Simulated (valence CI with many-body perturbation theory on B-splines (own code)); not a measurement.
The numbers below are computed, except where a source is named.
Og CVI: what the settings do

Level of theory: configuration interaction combined with many-body perturbation theory (CI+MBPT): three valence electrons over a frozen Dirac-Fock core [Ne], a basis of 6 s, 6 p, 5 d, 3 f, 1 g functions for each j, with the one-electron correlation potential Σ1 (screened to all orders), the two-electron term Σ2, the three-electron term Σ3, Breit, model QED; selected single and double excitations, second order for the rest, scaled by the run's own slope (own B-spline code, finite nucleus).

The last digits are not significant, and no measured levels were compared; by estimate large intervals hold to a few tenths of a per cent, small ones and those within an open d or f shell to about a per cent. The start configuration was taken from a lighter ion of the sequence.

The reference run has the lowest level (3s^2 3p1/2) J=1/2 and an ionisation energy of 22809.2 eV. Its largest variational space holds 2895 state functions.

Levels are named by their leading jj configuration (3d3/2^4 stands for four electrons in 3d with j = 3/2), which in mixed levels can hold well under half, so a name can repeat and another be missing. Letters in brackets count levels of one name in rising energy.

Changed runs:
A. core polarisation of operators on → off
B. hole-hole ladder in Σ2 on → off
C. hole-hole ladder in Σ2 on → off; QED terms on → off
D. start configuration 3s2 3p1 → 3s3 (bad on purpose)

Excitation energies of the reference run in eV, and shifts in cm⁻¹:

| Level | Reference | A | B | C |
| --- | --- | --- | --- | --- |
| (3s 3p1/2^2) J=1/2 | 323.1 | 0 | +149 | +172144 |
| (3s^2 3p3/2) J=3/2 | 4128.3 | 0 | -272 | +10534 |
| (3s 3p1/2 3p3/2) J=3/2 [a] | 4387.6 | 0 | -360 | +178935 |
| (3s 3p1/2 3p3/2) J=5/2 | 4421.2 | 0 | -296 | +180079 |
| (3s 3p1/2 3p3/2) J=3/2 [b] | 4453.9 | 0 | -285 | +157954 |
| (3s 3p1/2 3p3/2) J=1/2 | 4476.3 | 0 | -207 | +180388 |
| (3s^2 3d3/2) J=3/2 | 4559.8 | 0 | -444 | +102921 |
| (3s 3p1/2 3d3/2) J=3/2 [a] | 4759.3 | 0 | -474 | +264513 |
| (3p1/2^2 3p3/2) J=3/2 | 4787.6 | 0 | -197 | +313898 |
| (3s 3p1/2 3d3/2) J=5/2 | 4800.9 | 0 | -570 | +248647 |
| (3s 3p1/2 3d3/2) J=1/2 | 4860.4 | 0 | -550 | +248708 |
| (3s 3p1/2 3d3/2) J=3/2 [b] | 4882.2 | 0 | -462 | +268943 |
| Ionisation energy (eV) | 22809.2 | 0 | -0.066 | +9.5 |

No effect on these energies: A.

Run D: It gave no result: a shell was given more electrons than it holds. The program said: "a valence shell holds more than 4l+2 electrons".

Cost: 4 of the runs behind this took 11 to 12 s of wall time each, on one thread of AMD EPYC 7R43 (Zen 3). The hosts were shared with other jobs.
